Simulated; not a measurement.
A run on `CO[CH](C)[AlH2]` with other settings.

```yaml
crystal:
  periodic: [false, false, false]
  atoms:
    - {symbol: C, position_ang: [-1.458881, -0.520828, 1.028903]}
    - {symbol: O, position_ang: [-0.530468, -0.923607, 0.243176]}
    - {symbol: C, position_ang: [0.427394, -0.039672, 0.114701]}
    - {symbol: C, position_ang: [1.459538, -0.646984, -0.609376]}
    - {symbol: Al, position_ang: [-0.116859, 1.470393, -0.777594]}
    - {symbol: H, position_ang: [-1.114201, -0.359269, 1.966686]}
    - {symbol: H, position_ang: [-2.170885, -1.227094, 1.059400]}
    - {symbol: H, position_ang: [-1.883229, 0.342121, 0.698687]}
    - {symbol: H, position_ang: [0.786737, 0.189701, 1.036533]}
    - {symbol: H, position_ang: [2.249647, -0.029358, -0.691838]}
    - {symbol: H, position_ang: [1.769031, -1.487991, -0.150426]}
    - {symbol: H, position_ang: [1.162891, -0.905378, -1.536078]}
    - {symbol: H, position_ang: [0.752006, 2.650041, -0.784275]}
    - {symbol: H, position_ang: [-1.344681, 1.461061, -1.571911]}
basis:
  gaussian: {orbitals: cc-pVDZ}
hamiltonian: {xc: {name: BLYP}, dispersion: d3bj}
```

```sh
$ dft run in.yaml --threads 4 --pin off --events-out ev --progress --plain --max-ram 10444MiB
```

It prints (some lines left out):

```
Functional definition: BLYP
1450 factors; their error is unknown
mean field evaluation 1: about -11878.9715 eV, gradient 7.9e1 eV
mean field evaluation 2: about -11816.0166 eV, gradient 1.7e2 eV
mean field evaluation 4: about -11894.3978 eV, gradient 8.5e0 eV
mean field evaluation 8: about -11894.5937 eV, gradient 2.9e-1 eV
mean field evaluation 16: about -11894.5384 eV, gradient 1.5e-4 eV
mean field -11894.53838815 eV, -437.1162233567 hartree, gradient 3.6e-5 eV, S^2 0.000000; 0 other end points of the search recorded, 0 dependent functions left out
reference -11894.53875918 eV, -437.1162369921 hartree; 24, 24 occupied and 95, 95 virtual orbitals, 1450 factors
Total energy: -11895.16205727 eV, -437.1391427741 hartree
```

Hardware: 4 threads of an INTEL XEON PLATINUM 8581C on a shared host. Wall time 0.6 s, peak host memory 0.18 GiB.

Hardware for the timed runs behind this: 4 threads of Intel Xeon Platinum 8581C. The machines were shared, and the program was a development build.
